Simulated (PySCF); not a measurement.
## Spin-rotation constants: SMILES CC(=O)[C@@H]1CCCS1, C6H10OS

Cartesian coordinates in Å; atom numbers follow the order of the lines, from 1:
```xyz
18

C     2.710    0.139   -0.057
C     1.393    0.146   -0.783
O     1.191    0.777   -1.790
C     0.320   -0.704   -0.125
C    -0.927   -0.888   -0.978
C    -1.740    0.395   -0.845
C    -1.845    0.685    0.642
S    -0.222    0.252    1.358
H     3.342    0.946   -0.418
H     3.207   -0.812   -0.248
H     2.553    0.233    1.014
H     0.742   -1.644    0.232
H    -1.503   -1.741   -0.611
H    -0.645   -1.068   -2.016
H    -1.212    1.206   -1.349
H    -2.731    0.294   -1.289
H    -2.596    0.059    1.126
H    -2.047    1.731    0.863
```

Theory: GIAO BHandHLYP/pcSseg-1 magnetisability, rotational g tensor and spin-rotation constants, non-relativistic, gas phase (PySCF 2.14.0). Geometry: GFN2-xTB.

Problem. Give the nuclear spin-rotation constants along the inertial axes (H = +C I·J) beside the isotropic shieldings.

Solution. Rotational constants 2.7097, 1.5169, 1.1808 GHz. A star marks the isotopologue with that one atom substituted, in its own axes.
| atom | isotope | Caa (kHz) | Cbb (kHz) | Ccc (kHz) | mean (kHz) | σ (ppm) |
| --- | --- | --- | --- | --- | --- | --- |
| H9 | 1H | -0.112 | -0.174 | -0.041 | -0.109 | 29.9 |
| H10 | 1H | -0.194 | -0.175 | -0.012 | -0.127 | 30.0 |
| H11 | 1H | -0.243 | 0.039 | -0.141 | -0.115 | 29.4 |
| H12 | 1H | -0.264 | -0.141 | 0.026 | -0.126 | 28.4 |
| H13 | 1H | -0.159 | -0.169 | -0.034 | -0.121 | 30.5 |
| H14 | 1H | -0.182 | -0.001 | -0.133 | -0.105 | 29.5 |
| H15 | 1H | -0.155 | -0.141 | -0.033 | -0.110 | 29.6 |
| H16 | 1H | -0.078 | -0.078 | -0.129 | -0.095 | 30.0 |
| H17 | 1H | -0.053 | -0.153 | -0.064 | -0.090 | 29.1 |
| H18 | 1H | -0.267 | -0.155 | 0.028 | -0.131 | 29.1 |
| C1 | 13C* | 0.390 | 0.246 | 0.202 | 0.279 | 156.6 |
| C2 | 13C* | 1.378 | 0.659 | 0.426 | 0.821 | -24.8 |
| O3 | 17O* | -1.399 | -1.114 | -0.492 | -1.002 | -283.0 |
| C4 | 13C* | 0.467 | 0.295 | 0.269 | 0.343 | 131.6 |
| C5 | 13C* | 0.464 | 0.245 | 0.192 | 0.300 | 153.1 |
| C6 | 13C* | 0.469 | 0.223 | 0.199 | 0.297 | 154.6 |
| C7 | 13C* | 0.446 | 0.221 | 0.234 | 0.300 | 149.9 |
| S8 | 33S* | 0.542 | 0.450 | 0.358 | 0.450 | 478.8 |

For the geometry as given, no vibrational averaging.

Problem. How do the rotational constants and the g tensor change when H9, H10, H11, H12, H13, H14, H15, H16, H17, H18 are replaced by deuterium?

Solution. Constants 2.3523, 1.2832, 1.0300 GHz; g -0.0158, -0.0091, -0.0070, against -0.0173, -0.0113, -0.0080 before.

Timing: the PySCF run behind this (18 atoms in its input) took 42 s on one thread of Intel Xeon Platinum 8488C, with a peak memory of 0.94 GiB. The host was shared with other jobs.
